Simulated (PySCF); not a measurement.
Several species in one continuum solvent.

Level: PBE0/pcSseg-1 in PySCF, non-relativistic, each on one gas-phase PBE0-D3(BJ)/def2-SVP geometry that isn't relaxed in the solvent. The solvent is an IEF-PCM continuum (Bondi radii, 1.10 Å for H, scaled by 1.2). Specific hydrogen bonds and non-electrostatic terms are outside this model.

Question: Order them by E(solvent) − E(gas) in cyclohexane (ε = 2.017), most negative first (kcal/mol).
A. `C=C(C)C#Cc1nccn1[SiH3]`
B. `[CH3:1][CH2:2][c:3]1[cH:4][n:5]([CH2:6][CH3:7])[cH:8][p:9]1` with C1–C2–C3–C4 -108°, C4–N5–C6–C7 86°
C. `[CH:1]#[C:2][c:3]1[cH:4][n:5]([SiH2:6][CH:7]2[CH2:8][CH2:9]2)[cH:10][n:11]1` with C4–N5–Si6–C7 -159°, N5–Si6–C7–C8 -151°

Answer: C (-3.9), A (-2.9), B (-2.1).

```tsv
SMILES	charge	ΔE (kcal/mol)	polarisation term (kcal/mol)	HOMO shift (eV)	dipole gas (D)	dipole solvent (D)	atoms
C#Cc1cn([SiH2]C2CC2)cn1	0	-3.9	-4.2	-0.10	5.01	5.58	21
C=C(C)C#Cc1nccn1[SiH3]	0	-2.9	-3.1	-0.03	3.31	3.80	21
CCc1cn(CC)cp1	0	-2.1	-2.3	-0.06	3.82	4.39	21
```

The polarisation term is half the interaction of the solute with the induced surface charges.

Run times: 6 timed runs behind this (PBE0/pcSseg-1 NMR shielding; inputs of 21 atoms) took 42 s to 2.1 min of wall time each (median 69 s), on one thread of Arm Neoverse N1 or Arm Neoverse V2. The hosts were shared, so the times are rough.
